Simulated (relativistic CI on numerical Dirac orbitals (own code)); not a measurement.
Calculated levels, Lr LXVII

Calculated at this level of theory: Dirac-Coulomb-Breit CI, KLI orbitals optimised for each configuration, QED by a radiative potential, unscaled Slater integrals (own radial code, finite nucleus).

CI space (outside the closed core [Ar] 3d10): 4s2.4p6.4d, 4s2.4p6.4f, 4s2.4p5.4d2, 4s2.4p5.4d.4f, 4s.4p6.4d2, 4s.4p6.4d.4f, 4s2.4p6.5s, 4s2.4p6.5p, 4s2.4p6.5d, 4s2.4p5.4d.5s, 4p6.4d2.4f, 4s2.4p6.5f, 4s.4p6.4f.5s, 4s2.4p5.4d.5p, 4s2.4p6.5g, 4s2.4p5.4d.5d, 4s.4p6.4d.5s, 4p6.4d3, 4p5.4d4, 4p5.4d3.4f, 4p6.4d.4f2, 4p6.4f3, 4p5.4d2.4f2, 4p5.4d.4f3, 4p6.4f2.5s, 4s.4p6.4f2, 4s.4p5.4f3, 4s.4p6.4f.5p, 4s.4p5.4f2.5p, 4p6.4f2.5p. Double excitations out of closed p, d and f shells are left out; levels of such configurations are missing from the list, as are those of other unlisted configurations, and high levels can miss mixing partners. These lack a partner that the ground configuration has and come out too high: 4s2.4p5.4d.5s, 4s2.4p5.4d.5p, 4s2.4p5.4d.5d, 4s2.4p6.5d, 4s2.4p6.5f.

The lowest level is 4s2.4p6.4d 2D_3/2, with 100 % of that term; Hund's rules for 4s2.4p6.4d give 2D with J = 3/2, in agreement.

```tsv
No.	Configuration	Term	J	E (eV)	%	Next component (%)	Lifetime (s)	jj configuration (%)
1	4s2.4p6.4d	2D	3/2	0.000	100			4d3/2 (100)
2	4s2.4p6.4d	2D	5/2	107.892	100		1.43e-07	4d5/2 (100)
3	4s2.4p5.4d2	4D°	3/2	263.648	35	26 4F°	1.06e-10	4p3/2^3 4d3/2^2 (100)
4	4s2.4p5.4d2	4D°	1/2	267.267	78	20 2P°	1.82e-11	4p3/2^3 4d3/2^2 (97)
5	4s2.4p5.4d2	4F°	5/2	269.867	32	24 2D°	3.25e-11	4p3/2^3 4d3/2^2 (99)
6	4s2.4p5.4d2	2G°	7/2	271.306	35	28 2F°	7.85e-08	4p3/2^3 4d3/2^2 (100)
7	4s2.4p5.4d2	2P°	3/2	285.927	36	19 4P°	9.21e-11	4p3/2^3 4d3/2^2 (99)
8	4s2.4p5.4d2	4D°	5/2	366.458	47	21 4P°	7.16e-10	4p3/2^3 4d3/2 4d5/2 (99)
9	4s2.4p5.4d2	4G°	9/2	371.144	69	20 2G°	1.09e-07	4p3/2^3 4d3/2 4d5/2 (100)
10	4s2.4p5.4d2	4F°	7/2	372.947	42	31 4D°	3.57e-11	4p3/2^3 4d3/2 4d5/2 (99)
11	4s2.4p5.4d2	4D°	3/2	376.501	47	34 2D°	1.80e-11	4p3/2^3 4d3/2 4d5/2 (99)
12	4s2.4p5.4d2	4P°	5/2	377.035	37	34 2F°	3.48e-11	4p3/2^3 4d3/2 4d5/2 (99)
13	4s2.4p5.4d2	2H°	11/2	378.501	75	25 4G°	9.57e-05	4p3/2^3 4d3/2 4d5/2 (100)
14	4s2.4p5.4d2	2G°	7/2	379.520	45	30 2F°	9.90e-10	4p3/2^3 4d3/2 4d5/2 (99)
15	4s2.4p5.4d2	2S°	1/2	383.268	36	29 4P°	9.81e-09	4p3/2^3 4d3/2 4d5/2 (100)
16	4s2.4p5.4d2	2G°	7/2	387.463	33	33 2F°	1.05e-10	4p3/2^3 4d3/2 4d5/2 (99)
17	4s2.4p5.4d2	4D°	5/2	387.953	46	40 2D°	4.47e-11	4p3/2^3 4d3/2 4d5/2 (99)
18	4s2.4p5.4d2	4S°	3/2	390.449	38	28 2D°	6.98e-11	4p3/2^3 4d3/2 4d5/2 (99)
19	4s2.4p5.4d2	2G°	9/2	391.498	65	20 2H°	2.53e-06	4p3/2^3 4d3/2 4d5/2 (100)
20	4s2.4p5.4d2	2F°	5/2	397.054	49	37 4s2.4p6.4f 2F°	1.43e-12	4p3/2^3 4d3/2 4d5/2 (61)
21	4s2.4p5.4d2	2D°	3/2	412.253	46	25 4F°	2.86e-13	4p3/2^3 4d3/2 4d5/2 (98)
22	4s2.4p5.4d2	2P°	1/2	420.807	74	20 4D°	2.40e-13	4p3/2^3 4d3/2 4d5/2 (97)
23	4s2.4p6.4f	2F°	5/2	448.740	60	30 4s2.4p5.4d2 2F°	1.74e-13	4f5/2 (60)
24	4s2.4p6.4f	2F°	7/2	455.532	83	8 4s2.4p5.4d2 2F°	5.59e-12	4f7/2 (83)
25	4s2.4p5.4d2	4G°	11/2	478.353	75	25 2H°	7.86e-08	4p3/2^3 4d5/2^2 (100)
26	4s2.4p5.4d2	2D°	5/2	483.371	53	19 2F°	2.63e-10	4p3/2^3 4d5/2^2 (100)
27	4s2.4p5.4d2	4F°	9/2	486.272	51	41 2G°	7.03e-08	4p3/2^3 4d5/2^2 (100)
28	4s2.4p5.4d2	2F°	7/2	491.431	47	39 4D°	3.70e-12	4p3/2^3 4d5/2^2 (93)
29	4s2.4p5.4d2	2P°	1/2	493.022	59	26 2S°	7.62e-11	4p3/2^3 4d5/2^2 (100)
30	4s2.4p5.4d2	2P°	3/2	508.866	55	23 2D°	1.59e-09	4p3/2^3 4d5/2^2 (100)
31	4s2.4p5.4d2	2F°	7/2	512.557	42	26 4D°	3.99e-13	4p3/2^3 4d5/2^2 (89)
32	4s2.4p5.4d2	2P°	3/2	525.004	56	17 2D°	2.76e-13	4p3/2^3 4d5/2^2 (98)
33	4s2.4p5.4d2	2D°	5/2	528.267	57	15 2F°	2.04e-13	4p3/2^3 4d5/2^2 (97)
34	4s2.4p5.4d.4f	4G	5/2	672.620	83	12 2F	1.01e-11	4p3/2^3 4d3/2 4f5/2 (99)
35	4s2.4p5.4d.4f	2I	11/2	684.192	47	33 4I	2.42e-11	4p3/2^3 4d3/2 4f5/2 (100)
36	4s2.4p5.4d.4f	4G	7/2	685.245	37	33 4H	5.56e-12	4p3/2^3 4d3/2 4f5/2 (96)
37	4s2.4p5.4d.4f	4F	3/2	688.234	34	26 2D	9.01e-13	4p3/2^3 4d3/2 4f5/2 (99)
38	4s2.4p5.4d.4f	4D	1/2	689.025	63	32 2P	8.66e-13	4p3/2^3 4d3/2 4f5/2 (98)
39	4s2.4p5.4d.4f	4H	9/2	690.414	31	30 2H	2.33e-11	4p3/2^3 4d3/2 4f5/2 (100)
40	4s2.4p5.4d.4f	2D	5/2	690.635	29	26 4F	9.79e-13	4p3/2^3 4d3/2 4f5/2 (98)
41	4s2.4p5.4d.4f	2F	7/2	693.999	31	27 2G	9.96e-13	4p3/2^3 4d3/2 4f5/2 (99)
42	4s2.4p5.4d.4f	4F	3/2	698.203	68	14 4D	4.48e-13	4p3/2^3 4d3/2 4f5/2 (94)
43	4s2.4p5.4d.4f	4F	5/2	699.653	33	27 4G	4.25e-13	4p3/2^3 4d3/2 4f5/2 (96)
44	4s2.4p5.4d.4f	2H	9/2	704.819	39	29 4H	3.83e-13	4p3/2^3 4d3/2 4f5/2 (98)
45	4s2.4p5.4d.4f	4G	7/2	706.731	31	26 2G	3.70e-13	4p3/2^3 4d3/2 4f5/2 (97)
46	4s2.4p5.4d.4f	4P	1/2	708.091	46	25 2S	7.05e-13	4p3/2^3 4d3/2 4f5/2 (94)
47	4s2.4p5.4d.4f	2D	5/2	714.715	34	19 2F	5.25e-13	4p3/2^3 4d3/2 4f5/2 (98)
48	4s2.4p5.4d.4f	2P	3/2	716.008	28	24 4D	5.49e-13	4p3/2^3 4d3/2 4f5/2 (94)
49	4s2.4p5.4d.4f	4D	7/2	719.870	27	22 4F	1.19e-12	4p3/2^3 4d3/2 4f7/2 (97)
50	4s2.4p5.4d.4f	2H	11/2	723.502	38	29 4G	1.25e-12	4p3/2^3 4d3/2 4f7/2 (99)
51	4s2.4p5.4d.4f	4F	9/2	725.368	39	34 4G	1.18e-12	4p3/2^3 4d3/2 4f7/2 (96)
52	4s2.4p5.4d.4f	4I	13/2	728.233	50	38 2I	1.90e-12	4p3/2^3 4d3/2 4f7/2 (95)
53	4s2.4p5.4d.4f	4D	7/2	729.420	31	21 2F	1.15e-12	4p3/2^3 4d3/2 4f7/2 (98)
54	4s2.4p5.4d.4f	2F	5/2	729.470	40	22 4D	1.11e-12	4p3/2^3 4d3/2 4f7/2 (94)
55	4s2.4p5.4d.4f	2G	9/2	731.794	35	30 2H	1.37e-12	4p3/2^3 4d3/2 4f7/2 (97)
56	4s2.4p5.4d.4f	4G	9/2	736.203	32	22 2G	1.47e-12	4p3/2^3 4d3/2 4f7/2 (95)
57	4s2.4p5.4d.4f	2F	5/2	736.398	52	23 2D	1.23e-12	4p3/2^3 4d3/2 4f7/2 (96)
58	4s2.4p5.4d.4f	2G	7/2	738.095	41	17 4D	1.25e-12	4p3/2^3 4d3/2 4f7/2 (95)
59	4s2.4p5.4d.4f	2P	3/2	738.103	26	26 2D	1.12e-12	4p3/2^3 4d3/2 4f7/2 (97)
60	4s2.4p5.4d.4f	4H	11/2	740.129	37	26 2H	1.78e-12	4p3/2^3 4d3/2 4f7/2 (95)
61	4s2.4p5.4d.4f	2G	7/2	741.029	29	23 4D	1.23e-12	4p3/2^3 4d3/2 4f7/2 (96)
62	4s2.4p5.4d.4f	2D	3/2	742.560	47	27 2P	1.16e-12	4p3/2^3 4d3/2 4f7/2 (92)
63	4s2.4p5.4d.4f	4P	5/2	744.080	35	28 2D	1.04e-12	4p3/2^3 4d3/2 4f7/2 (99)
64	4s2.4p5.4d.4f	2P	1/2	745.670	49	27 2S	1.21e-12	4p3/2^3 4d3/2 4f7/2 (93)
65	4s2.4p5.4d.4f	4F	5/2	794.699	31	28 4D	6.49e-13	4p3/2^3 4d5/2 4f5/2 (98)
66	4s2.4p5.4d.4f	4F	7/2	796.296	39	19 4G	6.06e-13	4p3/2^3 4d5/2 4f5/2 (97)
67	4s2.4p5.4d.4f	4P	3/2	796.505	40	24 4D	7.16e-13	4p3/2^3 4d5/2 4f5/2 (99)
68	4s2.4p5.4d.4f	4H	11/2	798.734	43	41 2H	5.55e-13	4p3/2^3 4d5/2 4f5/2 (98)
69	4s2.4p5.4d.4f	4G	9/2	800.681	41	24 4F	5.74e-13	4p3/2^3 4d5/2 4f5/2 (95)
70	4s2.4p5.4d.4f	2F	5/2	802.327	37	21 4D	6.43e-13	4p3/2^3 4d5/2 4f5/2 (94)
```

Energies count from the lowest computed level; ° marks odd parity; lifetimes are radiative, by E1, M1, E2, M2, E3 decay to levels of this space only. Filled j subshells are mostly left out of the jj labels.

The mean weight of the leading LS term, summed over parents, in these 70 levels is 47 %, and that of the leading jj configuration (from the same eigenvectors) 96 %, so jj coupling describes them better and the LS labels are nominal.

At this charge energies of transitions that change n are usually good to better than 1 %, and those within a shell (Δn = 0) to a few per cent.

LS names give the leading component of a level, which can be under half, so a name can repeat, a term be missing and a line seem to break the LS rules.

The calculation behind this took 15 s on one thread of Arm Neoverse V1. The host was shared, so the time is rough.
